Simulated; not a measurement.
Two structures of C2H10AlN, closed shell, reached by relaxing down either side of one saddle point (PBE0-D4/def2-TZVP). Energies are electronic, without zero-point energy. Basis: def2-TZVPP and def2-QZVPP; cores frozen in the correlated methods. Extrapolation: Hartree–Fock as exp(−7.88 √X), correlation as X^−2.97. First:

```
atom    x (Å)    y (Å)    z (Å)
 Al1  -0.4405  -1.7361   0.2821
  H2  -1.6308  -1.7050   1.3591
  H3  -0.7807  -2.3305  -1.1700
  H4   1.0505  -1.9554   0.8374
  H5  -1.2432   0.4983  -0.5353
  N6  -0.3258   0.2552  -0.1712
  C7  -0.0744   1.0587   1.0306
  C8   0.6715   0.5048  -1.2183
  H9   0.8783   0.7486   1.4618
 H10  -0.0326   2.1269   0.7970
 H11  -0.8609   0.8704   1.7606
 H12   0.4206  -0.0817  -2.1016
 H13   1.6464   0.1793  -0.8532
 H14   0.7214   1.5663  -1.4792
```

Second:

Al1  (-0.026, -1.585, 0.314)
H2  (-2.834, -1.421, 0.115)
H3  (-0.098, -2.561, -0.931)
H4  (-0.269, -2.013, 1.820)
H5  (-2.555, -0.737, -0.013)
N6  (0.434, 0.101, 0.006)
C7  (0.555, 1.101, 1.039)
C8  (0.701, 0.633, -1.308)
H9  (1.565, 1.535, 1.065)
H10  (-0.150, 1.932, 0.884)
H11  (0.351, 0.669, 2.021)
H12  (0.606, -0.146, -2.067)
H13  (1.717, 1.048, -1.377)
H14  (0.003, 1.443, -1.568)
(Å)

(1) Which bonds change from the first to the second?

(2) Give the saddle point's structure and its height above each. (An estimate is asked for; the value comes from the calculation.)

No T1 diagnostic of these runs exceeds 0.013.

## Answers

(1) C₂H₇N (CNC) + AlH₃ → C₂H₈AlN ([CH3][N]([CH3])[AlH2]) + H₂; bonds formed: H2–H5; dative contacts that become bonds: Al1–N6; bonds broken: Al1–H2, H5–N6.

(2) Computed: 35.54 kcal/mol above the first and 20.76 kcal/mol above the second (CCSD(T) at an estimated basis limit (MP2 extrapolated from triple and quadruple zeta, plus CCSD(T) − MP2 in triple zeta)).
```xyz
14
angstrom
Al -0.2760 -1.7014 0.3225
H -1.9854 -1.0638 0.0998
H -0.0040 -2.6637 -0.9074
H -0.1577 -2.1153 1.8480
H -1.3588 -0.3302 -0.0168
N 0.0223 0.1357 -0.0286
C 0.3182 1.0618 1.0412
C 0.4718 0.5915 -1.3246
H 1.3989 1.1695 1.2045
H -0.0851 2.0592 0.8265
H -0.1232 0.7135 1.9779
H 0.1481 -0.1029 -2.1044
H 1.5675 0.6632 -1.3777
H 0.0633 1.5829 -1.5611
```

The step is the kind of exchange with an N–H group that builds nitride films in atomic layer and chemical vapour deposition.

Labels in which every atom is bracketed show which atoms are joined, not bond orders.

For scale, one of the runs: CCSD(T)/def2-TZVPP, 275 basis functions, launched by `dft run in.yaml --threads 4 --pin off --events-out ev --progress --plain --max-ram 9574MiB`. Hardware: 4 CPU threads of an Intel Xeon Platinum 8488C, shared host. Wall time 86 s; peak host memory 7.4 GiB.
